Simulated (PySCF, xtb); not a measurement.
Sb(Me)2(TeH) (C₂H₇SbTe), SMILES [CH3][Sb]([CH3])[TeH].

xtb 6.7.1 with GFN2-xTB at its own geometry gives an orbital gap of 3.83 eV and a dipole moment of 2.60 D.

Geometry: PBE0-D3(BJ)/def2-SVP. The structure was generated by enumeration; whether it is a known compound was not checked. The def2 effective core potentials stand for the cores of Sb, Te; spin–orbit coupling is left out.

### Question
What does PBE/def2-TZVP run with PySCF give? (Estimate from the structure and the level; the computed values follow.)

### Answer
gap 3.21 eV (levels -5.20 and -1.99 eV), dipole 1.65 D.
